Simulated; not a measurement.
Someone meant to run BLYP/3-21G run with an electronic-structure code on F3Y, singlet, at a GFN2-xTB geometry (such geometries of metal compounds can be far from the true shape) (all electrons, no relativity).

Here is a job for the program.
Input:
```yaml
crystal:
  periodic: [false, false, false]
  atoms:
    - {symbol: Y, position_ang: [0.06440607, -0.13267464, -0.31224007]}
    - {symbol: F, position_ang: [-1.52788470, -0.68420205, 0.52720126]}
    - {symbol: F, position_ang: [-0.08680010, 1.74084587, -0.20597742]}
    - {symbol: F, position_ang: [1.33559184, -0.48172038, 1.03181646]}
basis:
  gaussian:
    orbitals: 3-21G.json
hamiltonian:
  xc: blyp
accuracy: tight
```
The basis file holds 3-21G in the JSON format of the Basis Set Exchange.

Output, abridged:

```
Error: YAML parse error: error: line 13 column 1: unknown variant `tight`, expected one of low, medium, high
  --> <input>:13:1
   |
11 | hamiltonian:
12 |   xc: blyp
13 | accuracy: tight
   | ^ unknown variant `tight`, expected one of low, medium, high
```

### Question
What went wrong, and how is it mended?

### Answer
accuracy has a value that isn't offered. The program stops before any SCF cycle: `Error: YAML parse error: error: line 13 column 1: unknown variant 'tight', expected one of low, medium, high`. Mend: low, medium or high.
```diff
   xc: blyp
-accuracy: tight
```
The mended run converges to -3616.08238 Eh.
